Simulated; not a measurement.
Species: N3+. Configuration: [He] 2s2 (the NIST ground configuration). Calculated with a radial shooting solver on a logarithmic mesh with Libxc functionals: scalar-relativistic Kohn-Sham, XLYP, spin-unpolarised, spherical densities, point nucleus.

Normalised radial functions P(r) = r R(r), r in bohr:

r	1s	2s
0.01073	0.3520	0.0978
0.0131	0.4227	0.1175
0.01587	0.5021	0.1395
0.01939	0.5982	0.1661
0.02368	0.7088	0.1966
0.02892	0.8343	0.2311
0.03533	0.9742	0.2692
0.04315	1.1264	0.3102
0.0527	1.2870	0.3526
0.06386	1.4429	0.3923
0.07799	1.5980	0.4290
0.09526	1.7330	0.4560
0.1164	1.8322	0.4665
0.1421	1.8786	0.4523
0.1736	1.8563	0.4047
0.212	1.7543	0.3152
0.2569	1.5800	0.1844
0.3138	1.3301	0.0009
0.3832	1.0361	-0.2229
0.4681	0.7350	-0.4678
0.5717	0.4655	-0.7035
0.6983	0.2576	-0.8922
0.8529	0.1209	-0.9927
1.033	0.0484	-0.9800
1.262	0.0147	-0.8548
1.542	0.0033	-0.6502
1.883	0.0005	-0.4245
2.3	0.0001	-0.2328
2.809	0.0000	-0.1028
3.431	0.0000	-0.0344

1s: eigenvalue -451.97 eV, 0 radial nodes, <r> = 0.229 bohr, 90 % of the charge inside 0.410 bohr. 2s: eigenvalue -68.137 eV, 1 radial node at r = 0.314 bohr, <r> = 1.11 bohr, 90 % of the charge inside 1.71 bohr.

Run time: the calculation behind this took 0.03 s of wall time on one thread (processor not recorded).
